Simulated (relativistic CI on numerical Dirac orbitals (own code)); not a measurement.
## Sensitivity of the levels of Bk⁵⁴⁺ to α and to the nuclear radius

Method of calculation: Dirac-Coulomb-Breit CI, orbitals from a KLI potential per configuration, derivatives by finite differences, unscaled Slater integrals, QED left out (own radial code, finite nucleus).

Configurations in the expansion (outside the closed core [Ar] 3d10): 4s2.4p6.4d7, 4s2.4p6.4d6.4f, 4s2.4p5.4d8, 4s2.4p4.4d9, 4s.4p6.4d8, 4p6.4d9, 4s2.4p6.4d6.5s, 4s.4p5.4d9. Levels of other configurations are missing.

With x = (α/α₀)² − 1 an excitation energy changes as ω = ω₀ + qx; K = 2q/ω₀ is the relative enhancement. Terms are leading LS components, so labels can repeat. The field-shift factor is F = δν/δ⟨r²⟩ for the transition from the lowest level.

Lowest level 4s2.4p6.4d7 4F_9/2.

```csv
Level,ω₀ (cm⁻¹),q (cm⁻¹),K,F (GHz/fm²)
4s2.4p6.4d7 2P_3/2,55006,3949,0.144,-3.06
4s2.4p6.4d7 2D_5/2,92292,8847,0.192,1
4s2.4p6.4d7 4F_7/2,575046,616900,2.15,63.3
4s2.4p6.4d7 4F_9/2,608828,611700,2.01,63.7
4s2.4p6.4d7 4P_3/2,619117,619000,2,63.5
4s2.4p6.4d7 4P_5/2,631663,621700,1.97,63.8
4s2.4p6.4d7 2P_1/2,634962,618400,1.95,59.8
4s2.4p6.4d7 2H_11/2,652491,611100,1.87,65.6
4s2.4p6.4d7 2F_7/2,682686,618800,1.81,64
4s2.4p6.4d7 2F_5/2,696593,613400,1.76,64
4s2.4p6.4d7 2D_3/2,782414,620000,1.58,66.3
4s2.4p6.4d7 4F_5/2,1183512,1.231e+06,2.08,126
4s2.4p6.4d7 4P_3/2,1202552,1.235e+06,2.05,124
```

At this charge energies of transitions that change n are usually good to better than 1 %, and those within a shell (Δn = 0) to a few per cent.
